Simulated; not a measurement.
Input (RI-MP2/def2-TZVPPD):
A basis named .json is the Basis Set Exchange file of that set.

Input:
```yaml
crystal:
  periodic: [false, false, false]
  atoms:
    - {symbol: Re, position_ang: [0.12185452, -0.16181673, 0.12575074]}
    - {symbol: O, position_ang: [1.71750234, -0.52288716, -0.35615445]}
    - {symbol: O, position_ang: [-0.64952823, -0.89532923, 1.45827635]}
    - {symbol: Cl, position_ang: [-1.04016951, 1.38129327, -1.07342826]}
basis:
  gaussian:
    orbitals: def2-TZVPPD.json
    fitting: {mean_field: def2-universal-jkfit, correlation: def2-TZVPPD-RIFIT.json}
total_charge: -1
magnetization: {spin_polarized: true, initial_magnetization: 1}
correlation: {method: mp2, electrons: outside_noble_gas}
```

Output:

```
Functional definition: HF
integrals: 0.16 GiB planned
509 factors; integrals over basis functions are off by at most 1.4e0 eV
516 factors; integrals over basis functions are off by at most 1.7e0 eV
mean field: 0.62 GiB planned
mean field evaluation 1: about -18685.8521 eV, gradient 4.2e1 eV
mean field evaluation 2: about -18679.2981 eV, gradient 6.4e1 eV
mean field evaluation 4: about -18693.1996 eV, gradient 1.9e0 eV
mean field evaluation 8: about -18693.2694 eV, gradient 1.6e-2 eV
mean field evaluation 16: about -18693.0886 eV, gradient 1.1e0 eV
mean field evaluation 32: about -18692.9722 eV, gradient 2.0e0 eV
mean field evaluation 64: about -18692.7243 eV, gradient 9.3e0 eV
mean field -18693.26942517 eV, -686.9649806220 hartree, gradient 2.5e-6 eV, S^2 0.767355; 11 other end points of the search recorded, 0 dependent functions left out
11 core orbitals not correlated
reference -18693.26942517 eV, -686.9649806220 hartree; 14, 13 occupied and 165, 166 virtual orbitals, 516 factors
second order -26.57031388 eV of doubles, -0.00000000 eV of singles
Total energy: -18719.83973905 eV, -687.9414216471 hartree
```
